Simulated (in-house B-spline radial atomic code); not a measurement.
Checks on a self-consistent run for Fr⁸⁺, [Kr] 4d10 4f14 5s2 (5p1/2)2 (5p3/2)3 5d10 6s2. Computed with a radial B-spline atomic code at the basis-set limit: Dirac-Hartree-Fock, average of the jj configuration, Fermi nucleus of rms radius 5.6951 fm.

```tsv
orbital	q	ε (Eh)	<1/r>	<r²>	small-component weight
1s1/2	2	-3746.59472	111.26	0.000305661	0.11186
2s1/2	2	-694.56215	27.8229	0.00454182	0.026104
2p1/2	2	-667.56491	27.732	0.00317321	0.02618
2p3/2	4	-560.50068	21.3537	0.00434252	0.022618
3s1/2	2	-177.23387	10.1855	0.0293146	0.0088973
3p1/2	2	-165.04482	10.0812	0.0265502	0.0088327
3p3/2	4	-140.46520	8.41003	0.0327298	0.0078041
3d3/2	4	-120.96503	8.29321	0.0248234	0.0076613
3d5/2	6	-115.88522	7.93691	0.0264848	0.0073921
4s1/2	2	-47.48837	4.33495	0.138074	0.003124
4p1/2	2	-42.06307	4.22358	0.13906	0.0030255
4p3/2	4	-35.74656	3.66577	0.167319	0.0026547
4d3/2	4	-26.99259	3.47883	0.169518	0.0024493
4d5/2	6	-25.80386	3.35519	0.178786	0.002351
4f5/2	6	-14.28213	3.04976	0.181503	0.0019881
4f7/2	8	-13.99166	3.00373	0.18635	0.0019484
5s1/2	2	-13.01027	1.85986	0.628691	0.00091152
5p1/2	2	-10.97158	1.74607	0.697304	0.00082445
5p3/2	3	-9.60911	1.55627	0.831905	0.00071646
5d3/2	4	-6.41852	1.34517	1.07503	0.00055673
5d5/2	6	-6.17523	1.29656	1.14184	0.00052456
6s1/2	2	-4.51414	0.84366	2.7375	0.0002589
```

Electron-electron repulsion V_ee = 8472.5638 hartree.

Q: What total energy follows from the eigenvalues?

A: The eigenvalues count the repulsion twice, so E = Σqε - V_ee = -15816.089 - 8472.564 = -24288.653 hartree; the run printed -24288.653.

Q: Does the Dirac virial theorem hold?

A: For a point nucleus E = -2c²Σq·w, with w the small-component weight. Here Σq·w = 0.64628 and c = 137.0360, so the ratio E/(-2c²Σq·w) is 1.000648; the finite nucleus accounts for the departure from 1.

Q: What diamagnetic shielding (Lamb formula) and susceptibility (Langevin formula) do the radii give?

A: σ = (α²/3)Σq<1/r> = 708.895/(3·137.036²) = 12583 ppm, and χ = -0.79199×10⁻⁶·Σq<r²> = -22.07×10⁻⁶ cm³/mol with Σq<r²> = 27.862 bohr². Both are non-relativistic formulas without the paramagnetism of open shells; for so heavy an element the full relativistic shielding is larger by tens of per cent and can be twice as large.

The run behind this took 0.91 s on one thread (processor not recorded).
